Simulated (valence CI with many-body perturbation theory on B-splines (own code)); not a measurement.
# A CI+MBPT run for Cf82+

Calculated by relativistic CI+MBPT: six valence electrons over a frozen Dirac-Fock core [Ne], a basis of 9 s, 9 p, 8 d, 6 f, 3 g, 1 h functions for each j, with the one-electron correlation potential Σ1 (screened to all orders), the two-electron term Σ2, the three-electron term Σ3, Breit, model QED; selected single and double excitations, second order for the rest, scaled by the run's own slope (own B-spline code, finite nucleus).

Command, and the settings that its task file holds:

```sh
python run_cv.py task.json out
```

```
atom Cf  Z=98  mass_number=251  rms_radius_fm=5.8435
core [Ne]
valence 3s2 3p4
avg = 1
basis = M
breit = 1
cap = 60000
capref = 1200
cscale = 1
de = 0.0
dress = 0
eps = 2e-08
extrap = 1
h = 0.27
hh = 1
l2 = 3
lcore = 6
maxit = 60
n2 = 5
natural = 1
nlev = 35
nno = [5, 5, 5, 4, 2, 1]
nroot = 26
nsp = [4, 4, 3, 2, 1, 0]
pt2 = 1
qed = 1
rpa = 1
s1 = 1
s2 = 1
s3 = 1
screen = 1
tol = 2e-05
whole = 1
```

It took 7.5 min on 1 thread of Intel(R) Xeon(R) Processor @ 2.30GHz, with other jobs on the host.

Log. The first blocks belong to the next ion, which gives the ionisation energy. Fields: 2J, parity (1 odd), roots, reference size, generating configurations, candidates as configurations/state functions, variational space P, stored matrix elements, Davidson steps; e2 is the range of second-order energies in hartree. The first line gives the box (bohr), its intervals, the orbitals and the steps of their self-consistent field. Window is the range of levels sought, series limit the energy at which the first omitted orbital would enter, core excitation an estimate of the first excitation out of the core, left out the lowest levels not solved, and shifts from estimates the range by which levels moved from their first estimate, all in cm⁻¹.

```
rmax 1.4 intervals 54 orbitals 63 references ['3s2 3p4', '3s2 3p3 3d', '3s 3p5', '3s2 3p2 3d2', '3s 3p4 3d'] scf 3 t 1.0
2J=3 par=1 roots 2 ref 33 generators 2 cand 6159/25898 P 1635/5999 nnz 5.1e+06 it 5
2J=3 par=1 roots 2 ref 33 generators 10 cand 21506/214216 P 3935/17492 nnz 3.7e+07 it 5
   second order: generators 13 cand 20925/209872 e2 -0.00012 -0.00007
reference levels 606, estimated 180, window 16409322 1/cm; series limit 71713906, core excitation 116623455
2J=4 par=0 roots 10 ref 47 generators 12 cand 36403/672380 P 2091/11983 nnz 1e+07 it 11
2J=4 par=0 roots 10 ref 47 generators 24 cand 44631/968857 P 7348/59985 nnz 1.8e+08 it 12
   second order: generators 33 cand 53737/1304490 e2 -0.00623 -0.00164
2J=0 par=0 roots 5 ref 18 generators 8 cand 27551/127939 P 4747/12000 nnz 7.4e+06 it 5
2J=0 par=0 roots 5 ref 18 generators 23 cand 38358/230304 P 13158/43970 nnz 8.3e+07 it 6
   second order: generators 28 cand 38278/271939 e2 -0.00021 -0.00003
2J=4 par=1 roots 10 ref 102 generators 13 cand 40749/763636 P 1800/11998 nnz 1.3e+07 it 7
2J=4 par=1 roots 10 ref 102 generators 19 cand 44588/951076 P 5945/54984 nnz 1.7e+08 it 8
   second order: generators 29 cand 49082/1199575 e2 -0.01074 -0.00347
2J=6 par=1 roots 8 ref 95 generators 9 cand 33090/655964 P 1810/11989 nnz 1.3e+07 it 7
2J=6 par=1 roots 8 ref 95 generators 16 cand 40470/1056872 P 5675/54461 nnz 1.8e+08 it 7
   second order: generators 24 cand 43333/1058827 e2 -0.00977 -0.00377
2J=2 par=1 roots 9 ref 81 generators 11 cand 32484/390985 P 2225/11996 nnz 1.1e+07 it 8
2J=2 par=1 roots 9 ref 81 generators 21 cand 43287/655467 P 7880/58573 nnz 1.8e+08 it 9
   second order: generators 31 cand 47857/813086 e2 -0.00551 -0.00155
2J=0 par=1 roots 4 ref 31 generators 8 cand 27237/136109 P 4043/11998 nnz 9e+06 it 5
2J=0 par=1 roots 4 ref 31 generators 12 cand 32203/188105 P 12164/46595 nnz 1e+08 it 5
   second order: generators 22 cand 30682/190331 e2 -0.00019 -0.00004
2J=8 par=1 roots 5 ref 68 generators 6 cand 26816/549879 P 1895/12000 nnz 1.2e+07 it 5
2J=8 par=1 roots 5 ref 68 generators 13 cand 36993/926472 P 5863/56018 nnz 1.9e+08 it 5
   second order: generators 18 cand 40544/1005959 e2 -0.00549 -0.00276
2J=6 par=0 roots 5 ref 35 generators 5 cand 24843/521258 P 1572/11991 nnz 1.3e+07 it 5
2J=6 par=0 roots 5 ref 35 generators 12 cand 37859/844416 P 5136/54311 nnz 2.1e+08 it 6
   second order: generators 19 cand 44789/1063892 e2 -0.00458 -0.00324
2J=8 par=0 roots 5 ref 26 generators 7 cand 28647/610407 P 2127/12000 nnz 1.1e+07 it 5
2J=8 par=0 roots 5 ref 26 generators 16 cand 39403/1026289 P 6682/59999 nnz 1.9e+08 it 5
   second order: generators 25 cand 48445/1407143 e2 -0.00854 -0.00253
2J=2 par=0 roots 7 ref 32 generators 8 cand 32775/411975 P 2002/11998 nnz 1.1e+07 it 10
2J=2 par=0 roots 7 ref 32 generators 15 cand 40225/572950 P 7449/58767 nnz 2.1e+08 it 9
   second order: generators 22 cand 41697/630450 e2 -0.00221 -0.00103
2J=10 par=1 roots 2 ref 38 generators 5 cand 26072/560483 P 1627/11996 nnz 1.4e+07 it 5
2J=10 par=1 roots 2 ref 38 generators 8 cand 30295/683957 P 4460/51492 nnz 2e+08 it 6
   second order: generators 12 cand 35718/815812 e2 -0.00559 -0.00244
left out: unestimated 22101036, estimated 17665812, shifts from estimates -230 to 105
operators 1.0
```

The Davidson iterations converged.

No measured spectrum was set against this ion. As an estimate, large intervals hold to a few tenths of a per cent, small ones and those within an open d or f shell to about a per cent. Among the levels kept, up to 1400 cm⁻¹ of a level comes from second order outside the variational space, and about a tenth of that is noise between levels of different J, which matters for small intervals.

```
Valence energy                            : -2901.747 hartree
Ionisation energy                         : 11655 eV (NIST: 11650 ± 170 eV (theoretical))
Reference configurations for the orbitals : 3s2 3p4, 3s2 3p3 3d, 3s 3p5, 3s2 3p2 3d2, 3s 3p4 3d
Radial orbitals                           : 63
Box radius                                : 1.381 bohr
Largest variational space                 : 59999
Lowest levels                             : (3s^2 3p1/2^2 3p3/2^2) J=2 0.000, (3s^2 3p1/2^2 3p3/2^2) J=0 2.108, (3s^2 3p1/2^2 3p3/2 3d3/2) J=2 24.940, (3s^2 3p1/2^2 3p3/2 3d3/2) J=3 25.881, (3s^2 3p1/2^2 3p3/2 3d3/2) J=1 25.913, (3s^2 3p1/2^2 3p3/2 3d3/2) J=0 25.942, (3s^2 3p1/2^2 3p3/2 3d5/2) J=4 46.847, (3s^2 3p1/2^2 3p3/2 3d5/2) J=2 47.813, (3s^2 3p1/2^2 3p3/2 3d5/2) J=3 49.607, (3s^2 3p1/2^2 3p3/2 3d5/2) J=1 50.882, (3s^2 3p1/2^2 3d3/2^2) J=2 50.979, (3s^2 3p1/2^2 3d3/2^2) J=0 53.726, (3s^2 3p1/2^2 3d3/2 3d5/2) J=3 73.510, (3s^2 3p1/2^2 3d3/2 3d5/2) J=2 74.652 Ry
```

Levels are named by their leading jj configuration (3d3/2^4 stands for four electrons in 3d with j = 3/2), which in mixed levels can hold well under half, so a name can repeat and another be missing.
